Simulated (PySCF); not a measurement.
## Computed spin Hamiltonian

Species: C₄H₄F₃O₃ (doublet state).
Numbering: `[F:1][C:2]([F:3])[O:4][C@:5]1([F:6])[CH2:7][O:8][CH2:9][O:10]1` (hydrogens: H11, H12 on C7; H13, H14 on C9)

Cartesian coordinates in Å at the GFN2-xTB level; atoms count from 1:
```
atom  x, y, z in Å
F1     2.980    0.964    0.366
C2     2.414    0.226   -0.591
F3     2.201    0.991   -1.669
O4     1.469   -0.634   -0.257
C5     0.311   -0.191    0.434
F6     0.679    0.005    1.738
C7    -0.815   -1.241    0.336
O8    -1.739   -0.624   -0.522
C9    -1.581    0.744   -0.327
O10   -0.197    0.957   -0.091
H11   -0.471   -2.173   -0.108
H12   -1.228   -1.411    1.339
H13   -2.149    1.102    0.549
H14   -1.875    1.284   -1.229
```

The hyperfine couplings belong to this conformer and change with its torsions.

Computed, not measured: UKS B3LYP, pcH-1 on C F H O, non-relativistic, mean-field spin-orbit, GIAO in PySCF. Geometry: GFN2-xTB, one conformer, isolated molecule. A GFN2-xTB geometry isn't a minimum of the functional, and hyperfine couplings can be far from their values at a DFT geometry. The SCF solution wasn't tested for stability.

```
g1, g2, g3                      : 2.00182, 2.00394, 2.00425
g_iso                           : 2.00334
Form of g                       : close to axial: the two nearest values differ by 13 % of g3 − g1
⟨S²⟩                            : 0.7520 (exact 0.7500)
HOMO–LUMO gap, α and β orbitals : 7.43, 6.43 eV
Basis functions                 : 290
```

Isotropic coupling and dipolar principal values T1 to T3, in G; ρ(0) is the spin density at the nucleus (MHz turned into gauss with g_iso; 10 G = 1 mT):

| atom | isotope | a_iso | T1 | T2 | T3 | Mulliken spin population | ρ(0) (bohr⁻³) |
| --- | --- | --- | --- | --- | --- | --- | --- |
| F1 | 19F | 108.8 | -79.0 | -71.3 | 150.2 | 0.06 | 0.0725 |
| C2 | 13C | 211.0 | -27.1 | -27.0 | 54.1 | 0.83 | 0.5263 |
| F3 | 19F | 119.8 | -83.1 | -75.5 | 158.7 | 0.06 | 0.0798 |
| O4 | 17O | -56.3 | -3.3 | 1.6 | 1.8 | -0.01 | 0.2603 |
| C5 | 13C | 24.2 | -2.7 | -2.5 | 5.2 | 0.05 | 0.0602 |
| F6 | 19F | 3.5 | -4.3 | -3.4 | 7.6 | 0.00 | 0.0023 |
| C7 | 13C | 0.3 | -0.2 | -0.2 | 0.4 | 0.00 | 0.0007 |
| O8 | 17O | 0.0 | -0.1 | 0.1 | 0.1 | 0.00 | 0.0001 |
| C9 | 13C | 0.5 | -0.2 | -0.1 | 0.3 | 0.00 | 0.0012 |
| O10 | 17O | -1.4 | -0.9 | 0.4 | 0.6 | 0.00 | 0.0065 |
| H11 | 1H | 0.2 | -0.6 | -0.5 | 1.0 | 0.00 | 0.0001 |
| H12 | 1H | 0.7 | -0.4 | -0.3 | 0.7 | 0.00 | 0.0005 |
| H13 | 1H | 0.1 | -0.3 | -0.2 | 0.5 | 0.00 | 0.0001 |
| H14 | 1H | -0.1 | -0.3 | -0.2 | 0.6 | 0.00 | -0.0001 |

The largest Mulliken spin populations are on C2 (+0.83) and F3 (+0.06). No atom but C2 exceeds +0.15. The angles at C2 add up to 345.6°, so it is pyramidal.

Axes: g3 points within 14° of the C2–O4 bond.

Under fast tumbling the dipolar parts average out, and these isotropic splittings remain: 2 × 19F (F1/F3, I = 1/2, 3 lines) with 11.43 mT, 1 × 19F (F6, I = 1/2, 2 lines) with 0.35 mT and 1 × 1H (H12, I = 1/2, 2 lines) with 0.07 mT.

Nuclei that the bonding pattern makes equivalent are averaged, as if the motion that swaps them (rotation, inversion, ring flip) were fast.

The 13C coupling of C2 (591.6 MHz) shows only in satellite lines or after enrichment, since that isotope makes up about 1.07 % of natural carbon.

The 17O coupling of O4 (-157.8 MHz) shows only in satellite lines or after enrichment, since that isotope makes up about 0.038 % of natural oxygen.

The PySCF run behind this (14 atoms in its input) needed 2.9 min on one thread of AMD EPYC, with a peak memory of 1 GiB. The host was shared with other jobs.
